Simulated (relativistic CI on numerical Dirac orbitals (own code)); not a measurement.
Calculated at this level of theory: Dirac-Coulomb-Breit CI, separate exchange-only KLI orbitals for each configuration, model QED (radiative potential, 1s self-energy scaled to tabulated hydrogen-like ionisation energies), unscaled Slater integrals (own radial code, finite nucleus).

CI space (outside the closed core [Ne]): 3s²3p⁶3d⁷, 3s²3p⁵3d⁸, 3s²3p⁴3d⁹, 3s3p⁶3d⁸, 3p⁶3d⁹, 3s3p⁵3d⁹, 3s²3p⁶3d⁶4s, 3s²3p⁶3d⁶4p, 3s²3p⁴3d⁸4s, 3s²3p⁶3d⁶4d, 3s²3p⁵3d⁷4s, 3s²3p⁶3d⁶4f, 3s²3p⁴3d⁸4p, 3s²3p⁴3d⁸4d, 3s²3p⁵3d⁷4p, 3s²3p⁶3d⁵4s², 3s3p⁵3d⁸4s, 3s²3p⁶3d⁵4s4p, 3s²3p⁵3d⁷4d, 3s3p⁵3d⁸4p, 3s²3p⁵3d⁷4f, 3s²3p⁶3d⁵4s4d, 3s²3p⁶3d⁶5s, 3s3p⁶3d⁷4s, 3s²3p⁵3d⁶4s², 3s3p⁵3d⁸4d, 3s²3p⁶3d⁶5p, 3p⁶3d⁸4s, 3s²3p⁶3d⁶5d, 3s3p⁶3d⁷4p, 3s²3p⁶3d⁶5f, 3p⁶3d⁸4p, 3s3p⁶3d⁶4s², 3s²3p⁵3d⁷5s. Levels of other configurations are missing.

At this charge energies of transitions that change n are usually good to better than 1 %, and those within a shell (Δn = 0) to a few per cent.

Outline of the computed level scheme of Md LXXVII. Lowest level of each configuration: 3s²3p⁶3d⁷ ⁴F9/2 at 0.00 eV; 3s²3p⁵3d⁸ ⁴G°11/2 at 821.43 eV.

Some strong electric-dipole decays among the lowest 45 levels: 3s²3p⁵3d⁸ ²F°7/2 → 3s²3p⁶3d⁷ ⁴F9/2 (7.7e+12 s⁻¹); 3s²3p⁵3d⁸ ²G°7/2 → 3s²3p⁶3d⁷ ⁴F9/2 (6.2e+12 s⁻¹); 3s²3p⁵3d⁸ ⁴S°3/2 → 3s²3p⁶3d⁷ ⁴P5/2 (6.2e+12 s⁻¹); 3s²3p⁵3d⁸ ²G°9/2 → 3s²3p⁶3d⁷ ²H11/2 (6.2e+12 s⁻¹); 3s²3p⁵3d⁸ ²P°3/2 → 3s²3p⁶3d⁷ ²D5/2 (5.7e+12 s⁻¹); 3s²3p⁵3d⁸ ²P°1/2 → 3s²3p⁶3d⁷ ²P3/2 (4.8e+12 s⁻¹); 3s²3p⁵3d⁸ ²G°7/2 → 3s²3p⁶3d⁷ ²H9/2 (4.1e+12 s⁻¹); 3s²3p⁵3d⁸ ²D°5/2 → 3s²3p⁶3d⁷ ²D5/2 (3.9e+12 s⁻¹).

LS names give the leading component of a level, which can be under half, so a name can repeat, a term be missing and a line seem to break the LS rules.

The run behind this took 14 s (wall time) on one thread (processor not recorded).
